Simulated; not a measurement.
Values are calculated unless marked as measured or tabulated.
Species: the californium ion Cf2+. Configuration: [Rn] 5f10. Level of theory: Dirac Kohn-Sham, exchange-only LDA, spin-unpolarised, spherical densities, finite nucleus; open shells are shared between the two j in proportion to 2j + 1; Fermi nuclear charge, rms radius 5.84 fm (estimated from 0.836 A^(1/3) + 0.57 fm) (a radial shooting solver on a logarithmic mesh with Libxc functionals).

Radial electron density D(r) = 4 pi r^2 rho(r):

```
   r/bohr * D(r) (the largest magnitude, 192, reaches the edge; | marks zero)
 0.001671 |                *
  0.00193 |                   *
 0.002229 |                      *
 0.002595 |                         *
 0.002997 |                            *
 0.003489 |                                *
  0.00403 |                                   *
 0.004691 |                                       *
 0.005418 |                                         *
 0.006307 |                                           *
 0.007284 |                                            *
 0.008412 |                                            *
 0.009793 |                                           *
  0.01131 |                                          *
  0.01317 |                                        *
  0.01521 |                                      *
   0.0177 |                                      *
  0.02044 |                                        *
   0.0238 |                                            *
  0.02749 |                                                *
  0.03174 |                                                    *
  0.03695 |                                                      *
  0.04268 |                                                     *
  0.04968 |                                                  *
  0.05738 |                                              *
   0.0668 |                                            *
  0.07714 |                                             *
  0.08981 |                                                  *
   0.1037 |                                                     *
   0.1198 |                                                    *
   0.1394 |                                             *
    0.161 |                                      *
   0.1875 |                                  *
   0.2165 |                                    *
   0.2521 |                                       *
   0.2911 |                                      *
   0.3389 |                              *
   0.3914 |                     *
    0.452 |               *
   0.5262 |             *
   0.6077 |             *
   0.7075 |           *
    0.817 |         *
   0.9512 |       *
    1.098 |     *
    1.279 |    *
    1.477 |  *
    1.706 | *
    1.986 |*
    2.293 |*
     2.67 *
    3.083 *
    3.589 *
    4.145 *
    4.826 *
    5.573 *
```

D(r) has 4 maxima, at r = 0.00783, 0.0385, 0.108, 0.262 bohr, and minima at 0.0165, 0.0673, 0.189 bohr, inside which lie 2.11, 10.79, 30.21 electrons.

The run behind this took 0.19 s of wall time on one thread of Arm Neoverse V2. The host was shared, so the time is rough.
